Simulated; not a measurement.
Consider the cleavage of the Al–B bond: `F[B]([AlH2])[SiH3]` + `NCN` → `NC[NH][AlH2]` + `FB[SiH3]`.

Computed with an electronic-structure code on PBE0-D4/def2-TZVP structures; ΔE is electronic, products minus reactants. CBS: MP2 limit from def2 TZ/QZ plus the TZ coupled-cluster correction, frozen cores. DFT in def2-TZVPP. B3LYP here is the variant with VWN-RPA as its local correlation; programs differ in this. HSE06 is defined as in plane-wave codes. Each species was taken in one conformer, which may not be the lowest.

| level | ΔE (kcal/mol) | difference from CCSD(T)/CBS |
| --- | --- | --- |
| LDA (SPW92) | -31.6 | 2.2 |
| PBE-D4 | -29.9 | 3.9 |
| revPBE-D4 | -29.8 | 4.0 |
| BLYP-D4 | -33.0 | 0.8 |
| r2SCAN-D4 | -33.4 | 0.4 |
| B97M-V | -34.0 | -0.2 |
| PBE0-D4 | -30.8 | 3.0 |
| B3LYP-D4 | -33.5 | 0.3 |
| r2SCANh-D4 | -33.5 | 0.3 |
| r2SCAN0-D4 | -33.6 | 0.2 |
| BHLYP-D4 | -34.6 | -0.8 |
| CAM-B3LYP-D4 | -34.7 | -0.9 |
| ωB97X-V | -33.0 | 0.8 |
| ωB97M-V | -34.0 | -0.2 |
| B2PLYP | -34.8 | -1.0 |
| PBE-QIDH | -33.4 | 0.4 |
| PBE | -29.7 | 4.1 |
| revPBE | -28.8 | 5.0 |
| BLYP | -32.5 | 1.3 |
| r2SCAN | -33.3 | 0.5 |
| PBE0 | -30.6 | 3.2 |
| B3LYP | -33.2 | 0.6 |
| r2SCANh | -33.4 | 0.4 |
| HSE06 | -30.6 | 3.2 |
| BHLYP | -34.6 | -0.8 |
| CAM-B3LYP | -34.6 | -0.8 |
| LC-ωPBE | -32.2 | 1.6 |
| HF/def2-SVP | -34.9 | -1.1 |
| MP2/def2-SVP | -37.3 | -3.5 |
| CCSD/def2-SVP | -34.9 | -1.1 |
| CCSD(T)/def2-SVP | -34.9 | -1.1 |
| HF/def2-TZVPP | -34.9 | -1.1 |
| SCS-MP2/def2-TZVPP | -36.3 | -2.5 |
| CCSD/def2-TZVPP | -34.1 | -0.3 |
| CCSD(T)/def2-TZVPP | -34.1 | -0.3 |
| HF/def2-QZVPP | -35.1 | -1.3 |
| MP2/def2-QZVPP | -36.6 | -2.8 |
| SCS-MP2/def2-QZVPP | -36.2 | -2.4 |
| HF/CBS(def2) | -35.2 | -1.4 |
| CCSD/CBS(def2) | -33.8 | 0.0 |
| CCSD(T)/CBS | -33.8 | 0 |

Largest T1 diagnostic among the species: 0.015.

At CCSD(T), def2-SVP lies −1.1 kcal/mol from the extrapolated value and def2-TZVPP −0.3 kcal/mol. From BLYP to BHLYP (50 % exact exchange), in def2-TZVPP and without D4, ΔE moves by −2.1 kcal/mol.

CCSD(T)/CBS has its own doubt, a few kJ/mol and more with outer-core shells, so smaller differences from it don't rank the levels.

Wall times of runs on species here (7 to 11 atoms): revPBE-D4/def2-TZVPP single point (4 runs), 1 to 2.8 s each; PBE0-D4/def2-TZVPP single point (4 runs), 1.2 to 4.1 s each; LC-wPBE/def2-TZVPP single point (3 runs), 1.9 to 3.6 s each; r2SCANh-D4/def2-TZVPP single point (4 runs), 2 to 7.5 s each; wB97M-V/def2-TZVPP single point (4 runs), 4.2 to 16 s each; PBE0-D4/def2-TZVP vibrational analysis (4 runs), 35 s to 3.2 min each. They ran on 2 threads of Arm Neoverse V1 (where recorded). Some hosts were shared, and the program was a development build.
